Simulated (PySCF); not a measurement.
**Atomic charges against the basis set**

Compound: C₂H₈O₂Si.
Bonds: C1–O2, O2–C3, C3–O4, O4–Si5. Hydrogens: H6, H7, H8 on C1; H9, H10 on C3; H11, H12, H13 on Si5.

PBE0 throughout (PySCF), one geometry, spherical d and f functions. Geometry: PBE0-D3(BJ)/def2-SVP, one conformer, isolated molecule. Atoms taken as equivalent share a column and are averaged. The first 7 of 8 kinds of atom are listed.

Mulliken charges (e):

| basis | functions | C1 | O2 | C3 | O4 | Si5 | H6/H7/H8 | H9/H10 |
| --- | --- | --- | --- | --- | --- | --- | --- | --- |
| STO-3G | 37 | -0.134 | -0.226 | +0.049 | -0.370 | +0.648 | +0.082 | +0.076 |
| 6-31G | 65 | -0.245 | -0.507 | +0.153 | -0.723 | +0.801 | +0.176 | +0.178 |
| pcSseg-0 | 65 | -0.323 | -0.679 | +0.237 | -0.850 | +0.754 | +0.228 | +0.227 |
| 6-31G* | 90 | -0.279 | -0.461 | +0.160 | -0.593 | +0.574 | +0.176 | +0.163 |
| cc-pVDZ | 114 | +0.052 | -0.320 | +0.282 | -0.443 | +0.415 | +0.045 | +0.038 |
| def2-SVP | 114 | +0.104 | -0.408 | +0.372 | -0.517 | +0.539 | +0.043 | +0.029 |
| 6-311+G(2d,p) | 191 | -0.283 | -0.293 | +0.020 | -0.579 | +0.632 | +0.146 | +0.134 |
| aug-cc-pVDZ | 191 | +0.770 | -0.566 | +1.185 | -0.815 | -0.350 | -0.166 | -0.274 |
| def2-TZVP | 209 | -0.236 | -0.285 | +0.116 | -0.371 | +0.295 | +0.128 | +0.097 |
| IGLO-III | 264 | -0.226 | -0.274 | +0.006 | -0.505 | +0.935 | +0.127 | +0.107 |
| cc-pVTZ | 266 | -0.119 | -0.260 | +0.172 | -0.339 | +0.275 | +0.086 | +0.064 |

IAO charges (e):

| basis | functions | C1 | O2 | C3 | O4 | Si5 | H6/H7/H8 | H9/H10 |
| --- | --- | --- | --- | --- | --- | --- | --- | --- |
| STO-3G | 37 | -0.265 | -0.234 | -0.016 | -0.465 | +0.755 | +0.128 | +0.117 |
| 6-31G | 65 | -0.244 | -0.370 | +0.088 | -0.599 | +0.671 | +0.148 | +0.146 |
| pcSseg-0 | 65 | -0.225 | -0.373 | +0.107 | -0.599 | +0.669 | +0.142 | +0.137 |
| 6-31G* | 90 | -0.203 | -0.383 | +0.141 | -0.636 | +0.814 | +0.136 | +0.130 |
| cc-pVDZ | 114 | -0.202 | -0.379 | +0.140 | -0.631 | +0.802 | +0.135 | +0.129 |
| def2-SVP | 114 | -0.193 | -0.380 | +0.144 | -0.631 | +0.822 | +0.132 | +0.127 |
| 6-311+G(2d,p) | 191 | -0.212 | -0.394 | +0.137 | -0.653 | +0.840 | +0.141 | +0.136 |
| aug-cc-pVDZ | 191 | -0.210 | -0.392 | +0.139 | -0.644 | +0.805 | +0.140 | +0.135 |
| def2-TZVP | 209 | -0.209 | -0.393 | +0.142 | -0.655 | +0.851 | +0.140 | +0.134 |
| IGLO-III | 264 | -0.212 | -0.394 | +0.139 | -0.655 | +0.849 | +0.141 | +0.136 |
| cc-pVTZ | 266 | -0.211 | -0.391 | +0.141 | -0.650 | +0.836 | +0.140 | +0.134 |

Some averages cover members that differ in this geometry, most widely: H6/H7/H8, Mulliken in aug-cc-pVDZ -0.287 to -0.096; H9/H10, Mulliken in aug-cc-pVDZ -0.295 to -0.253; H6/H7/H8, Mulliken in IGLO-III +0.107 to +0.146; H6/H7/H8, IAO in 6-31G +0.133 to +0.170 e.

Q: Which scheme is steadiest as the basis changes?

A: Largest range over the bases for any column: IAO 0.19 e, Mulliken 1.29 e. IAO charges move least and Mulliken charges most, counted in e. Without the minimal STO-3G basis the ranges are IAO 0.18, Mulliken 1.29 e.

Q: How much do the charges still move between the two largest bases, IGLO-III and cc-pVTZ?

A: At most, over all atoms: Mulliken 0.661 e, IAO 0.013 e.

Q: What do the same runs give for the total energy, the frontier levels and the dipole moment?

A: 
```json
{"basis": "STO-3G", "energy (Eh)": "-514.2148", "HOMO (eV)": "-4.21", "LUMO (eV)": "7.28", "μ (D)": "0.38"}
{"basis": "6-31G", "energy (Eh)": "-520.4393", "HOMO (eV)": "-7.87", "LUMO (eV)": "0.76", "μ (D)": "0.72"}
{"basis": "pcSseg-0", "energy (Eh)": "-519.6823", "HOMO (eV)": "-8.01", "LUMO (eV)": "0.90", "μ (D)": "0.84"}
{"basis": "6-31G*", "energy (Eh)": "-520.5626", "HOMO (eV)": "-7.87", "LUMO (eV)": "0.82", "μ (D)": "0.78"}
{"basis": "cc-pVDZ", "energy (Eh)": "-520.5924", "HOMO (eV)": "-7.89", "LUMO (eV)": "0.86", "μ (D)": "0.78"}
{"basis": "def2-SVP", "energy (Eh)": "-520.3241", "HOMO (eV)": "-8.01", "LUMO (eV)": "0.91", "μ (D)": "0.82"}
{"basis": "6-311+G(2d,p)", "energy (Eh)": "-520.6713", "HOMO (eV)": "-8.13", "LUMO (eV)": "0.08", "μ (D)": "0.76"}
{"basis": "aug-cc-pVDZ", "energy (Eh)": "-520.6134", "HOMO (eV)": "-8.10", "LUMO (eV)": "-0.07", "μ (D)": "0.73"}
{"basis": "def2-TZVP", "energy (Eh)": "-520.6952", "HOMO (eV)": "-8.12", "LUMO (eV)": "0.39", "μ (D)": "0.79"}
{"basis": "IGLO-III", "energy (Eh)": "-520.6996", "HOMO (eV)": "-8.12", "LUMO (eV)": "0.46", "μ (D)": "0.77"}
{"basis": "cc-pVTZ", "energy (Eh)": "-520.6875", "HOMO (eV)": "-8.08", "LUMO (eV)": "0.52", "μ (D)": "0.79"}
```

The dipole is fixed by the density alone, so its range of 0.46 D shows that the density itself changes with the basis, not only its division among atoms.

Run times: 11 timed runs behind this (inputs of 13 atoms) took 2.9 to 32 s of wall time each (median 9 s), on one thread of Arm Neoverse V1. For example: PBE0/STO-3G NMR shielding, 2.9 s; PBE0/6-31G NMR shielding, 5.6 s; PBE0/def2-SVP NMR shielding, 8.6 s; PBE0/6-311+G(2d,p) NMR shielding, 19 s; PBE0/def2-TZVP NMR shielding, 22 s; PBE0/cc-pVTZ NMR shielding, 32 s. The times give a sense of scale, and aren't a controlled comparison. The hosts were shared with other jobs.
